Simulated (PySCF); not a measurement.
Al(H)(NMe2)(iPr), SMILES C[CH](C)[AlH][N](C)C, GFN2-xTB optimised geometry.

```
21

Al    -0.35    -0.70     0.00
H     -1.08    -2.06    -0.01
N     -1.42     0.74     0.00
C     -2.86     0.60    -0.15
C     -1.02     2.13     0.15
H     -3.40     1.00     0.72
H     -3.23     1.12    -1.04
H     -3.09    -0.47    -0.24
H     -1.30     2.72    -0.73
H     -1.48     2.59     1.03
H      0.07     2.17     0.26
C      1.67    -0.70     0.00
C      2.31    -0.02    -1.22
C      2.08    -2.18     0.07
H      2.09    -0.20     0.89
H      3.40    -0.04    -1.16
H      2.01    -0.53    -2.14
H      1.99     1.02    -1.30
H      1.66    -2.65     0.96
H      3.16    -2.30     0.09
H      1.70    -2.72    -0.80
```

Density from B3LYP/def2-SVP (PySCF) at that geometry.

Minimum of the electron density along straight lines between bonded atoms, close to the bond critical point (lines longer than 1.1 times the sum of covalent radii, or with two minima, are not listed):

```
bond     length / Å  ρ at the minimum / e bohr⁻³  ∇²ρ there / e bohr⁻⁵  position (fraction from the first atom)
-------  ----------  ---------------------------  --------------------  ---------------------------------------
Al1–H2        1.543                        0.084                  0.31                                     0.51
Al1–N3        1.799                        0.091                  0.63                                     0.42
N3–C4         1.451                        0.270                 -0.75                                     0.60
N3–C5         1.450                        0.271                 -0.76                                     0.60
C4–H6         1.097                        0.276                 -1.01                                     0.63
C4–H7         1.097                        0.275                 -1.01                                     0.63
C4–H8         1.093                        0.279                 -1.04                                     0.63
C5–H9         1.097                        0.276                 -1.01                                     0.63
C5–H10        1.097                        0.275                 -1.01                                     0.63
C5–H11        1.091                        0.279                 -1.04                                     0.63
Al1–C12       2.021                        0.078                  0.27                                     0.39
C12–C13       1.537                        0.237                 -0.52                                     0.49
C12–C14       1.537                        0.237                 -0.52                                     0.49
C12–H15       1.104                        0.265                 -0.89                                     0.61
C13–H16       1.092                        0.275                 -0.99                                     0.62
C13–H17       1.090                        0.276                 -1.00                                     0.62
C13–H18       1.090                        0.276                 -1.00                                     0.62
C14–H19       1.092                        0.275                 -0.99                                     0.62
C14–H20       1.091                        0.275                 -0.99                                     0.62
C14–H21       1.091                        0.275                 -0.99                                     0.62
```
